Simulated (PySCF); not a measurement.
Compound: (Me2Al-mu-Cl)2, C4H12Al2Cl2.
Bonds: Al1–C2, Al1–C3, Al1–Cl4, Al1–Cl8, Cl4–Al5, Al5–C6, Al5–C7, Al5–Cl8. Hydrogens: H9, H10, H11 on C2; H12, H13, H14 on C3; H15, H16, H17 on C6; H18, H19, H20 on C7.

Level of theory: PySCF, PBE0-D3(BJ)/def2-SVP geometry optimisation, gas phase.

**Question.** How far are the bound atoms from Al1?

**Answer.** 4 atoms: C2 1.945 Å, C3 1.945 Å, Cl8 2.325 Å, Cl4 2.331 Å. The nearest atom not counted as bound is H9, at 2.56 Å (others tie with it).

**Question.** List the angles at Al1.

**Answer.** 
| angle | degrees | distance of the outer atoms (Å) |
| --- | --- | --- |
| C2–Al1–C3 | 128.6 | 3.51 |
| C2–Al1–Cl4 | 108.4 | 3.47 |
| C3–Al1–Cl8 | 107.9 | 3.46 |
| C3–Al1–Cl4 | 107.8 | 3.46 |
| C2–Al1–Cl8 | 107.6 | 3.45 |
| Cl4–Al1–Cl8 | 89.6 | 3.28 |

**Question.** Describe the arrangement about Al1 in numbers.

**Answer.** Angles from 89.6° to 128.6°; τ4 = (360° − α − β)/141° = 0.87 with α and β the two widest (0 for a square, 1 for a tetrahedron).

**Question.** What are the other bond lengths?

**Answer.** C2–H9 and 11 like bonds 1.102 Å.

**Question.** Give some angles away from the centre.

**Answer.** Al1–Cl4–Al5 90.4°.

Charge 0, singlet. Not checked by PBE0-D3(BJ)/def2-SVP frequencies.

One conformer stands for the species.

The PBE0-D3(BJ)/def2-SVP geometry optimisation behind this (20 atoms in its input) needed 2.4 min on 2 threads of AMD EPYC 9R45, with a peak memory of 0.96 GiB. The host was shared with other jobs.
